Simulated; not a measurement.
Reactions of C3H5ClSi (`[SiH3]C1=CC1Cl`).

Isolated molecules relaxed with PBE0-D4/def2-TZVP; ΔE leaves out vibrations. CCSD(T)/CBS is the MP2 limit (def2-TZVPP, def2-QZVPP) plus CCSD(T) − MP2 in def2-TZVPP, frozen cores. DFT in def2-TZVPP. B3LYP here is the variant with VWN-RPA as its local correlation; programs differ in this. Elements past krypton have def2 core potentials. For Cd, Sn outer-core shells are correlated without core-valence functions, which leaves a few kJ/mol of doubt a bond. One conformer a species, not always the lowest.

```
                                                               reaction  CCSD/CBS(def2) (kJ/mol)  B3LYP-D4 (kJ/mol)
 `[SiH3]C1=CC1Cl` + `[NH2][Cd][OH]` → `[NH2][Cd][O][SiH3]` + `ClC1C=C1`                      -88                -83
        `[SiH3]C1=CC1Cl` + `S[SiH2]Cl` → `[SiH3]S[SiH2]Cl` + `ClC1C=C1`                      -38                -36
      `[SiH3]C1=CC1Cl` + `CNB[SiH3]` → `CN([SiH3])B[SiH3]` + `ClC1C=C1`                       -4                 -1
`[SiH3]C1=CC1Cl` + `C=C[SiH](O)O` → `O[SiH](O)/C=C/[SiH3]` + `ClC1C=C1`                       30                 31
     `[SiH3]C1=CC1Cl` + `[OH][Sn][F]` → `[F][Sn][O][SiH3]` + `ClC1C=C1`                      -91                -88
                    `[SiH3]C1=CC1Cl` + `NCN` → `NCN[SiH3]` + `ClC1C=C1`                      -22                -20
```

Question: Give the CCSD(T)/CBS values in the same order. (Best estimate.)

Answer: the program gave: -84, -39, -5, 30, -87, -20 kJ/mol.

Largest T1 diagnostic: 0.018, for `[OH][Sn][F]`.

Wall times of runs on species here (4 to 15 atoms): PBE0-D4/def2-TZVPP single point (14 runs), 0.7 to 29 s each on 2 to 4 threads, plus one NVIDIA H100 GPU for one of the runs; PBE0-D4/def2-TZVP vibrational analysis (8 runs), 15 s to 3.5 min each on 2 to 4 threads. They ran on various AMD EPYC, Arm Neoverse and Intel Xeon processors (where recorded). Some hosts and some GPUs were shared, and the program was a development build.
